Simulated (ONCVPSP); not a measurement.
## Building the ONCV potential for plutonium (revPBE, scalar-relativistic).

Pu (Z = 94), optimised norm-conserving Vanderbilt (ONCV), made with ONCVPSP 4.0.1 (revPBE, scalar-relativistic). Core [Xe] 4f14 5d10, reference 5f6 6s2 6p6 6d1 7s1. Waves: 6s+7s: rc 2.30 bohr, ncon 3, nbas 7, qcut 5.8 1/bohr, 2 projectors; 6p: rc 2.25 bohr, ncon 5, nbas 9, qcut 6.3 1/bohr, 1 projector; 6d: rc 2.65 bohr, ncon 3, nbas 8, qcut 3.4 1/bohr, 2 projectors, debl 2.1 Ha; 5f: rc 1.80 bohr, ncon 4, nbas 8, qcut 11 1/bohr, 2 projectors, debl 1.6 Ha. Local part: polynomial inside 1.60 bohr (lpopt 5, dvloc0 6 Ha). Core correction: Teter function, fcfact 5.25, rcfact 1.65.

All-electron outer shells of the reference configuration (revPBE, scalar-relativistic, ld1.x):

| shell | level (eV) | outermost node (bohr) | outermost maximum (bohr) |
| --- | --- | --- | --- |
| 5d | -105.53 | 0.41 | 0.76 |
| 6s | -48.49 | 0.75 | 1.29 |
| 6p | -21.91 | 0.85 | 1.56 |
| 7s | -3.62 | 1.70 | 3.51 |
| 5f | -1.50 | 0.42 | 0.99 |
| 6d | -1.06 | 1.03 | 2.51 |

(1) Estimate the cutoffs (Ha) at which the residual kinetic energy of the hardest occupied pseudo-wave falls to 1 and 0.1 mHa per electron.

(2) Does the potential have ghost states?

(3) Which valence shell sets the plane-wave cutoff?

## Answers

(1) 41 Ha and 46 Ha.

(2) No bound ghost flagged; no localised positive-energy state flagged.

(3) 5f: 41 Ha for 1 mHa per electron, against 14 Ha for 6p.

Its largest configuration-test error is -5.6 meV (5f6 6s2 6p6 6d0 7s1). 2 of 4 tests not solved or not reliable.

The ONCVPSP run behind this needed 6.2 s of wall time on one thread (processor not recorded).
